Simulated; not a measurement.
CH$_{3}$BrOSSi (`S[Si@@H]1O[C@H]1Br`). Total charge 0; spin multiplicity 1.

| atom | x (Å) | y (Å) | z (Å) |
| --- | --- | --- | --- |
| S1 | 1.9688 | -0.6534 | -1.1075 |
| Si2 | 0.3087 | 0.3203 | -0.2540 |
| O3 | 0.1836 | 0.2287 | 1.4028 |
| C4 | -0.9142 | -0.4878 | 0.7940 |
| Br5 | -2.6500 | 0.2918 | 1.1233 |
| H6 | 2.0402 | 0.2294 | -2.1184 |
| H7 | 0.0172 | 1.6073 | -0.9107 |
| H8 | -0.9544 | -1.5363 | 1.0705 |

(1) List the harmonic frequencies (cm⁻¹, unscaled) at PBE0-D4/def2-TZVP. (Estimate.)

(2) Is this a minimum?

(3) Give the ideal-gas thermochemistry at 298.15 K and 1 bar (rigid rotor, harmonic oscillator; point group C1, symmetry number 1).

(4) And at 400, 500, 600, 800 and 1000 K?

Answers

(1) Computed: 81, 121, 160, 201, 341, 518, 577, 630, 741, 752, 812, 827, 1051, 1087, 1239, 2282, 2713, 3168.

(2) Yes, all 18 modes are real.

(3) Zero-point energy 103.5 kJ/mol; H(298) − E = 123.8 kJ/mol; entropy 357.3 J/(mol·K), of which translation 173.0, rotation 119.9, vibration 64.4; G(298) − E = 17.3 kJ/mol. Modes under 100 cm⁻¹ are hindered rotations or soft bends, so the harmonic entropy is rough.

(4) 
| T (K) | H − E (kJ/mol) | S (J/mol/K) | G − E (kJ/mol) |
| --- | --- | --- | --- |
| 400 | 134.9 | 389.2 | -20.8 |
| 500 | 147.1 | 416.4 | -61.1 |
| 600 | 160.3 | 440.5 | -104.0 |
| 800 | 188.8 | 481.4 | -196.3 |
| 1000 | 219.3 | 515.4 | -296.1 |

Wall-clock times of runs on this molecule (8 atoms): PBE0-D4/def2-TZVP relaxation, 37 s; PBE0-D4/def2-TZVP vibrational analysis, 81 s. They ran on 4 threads of Intel Xeon 6975P-C. The hosts were shared, so the times are rough. The program was a development build.
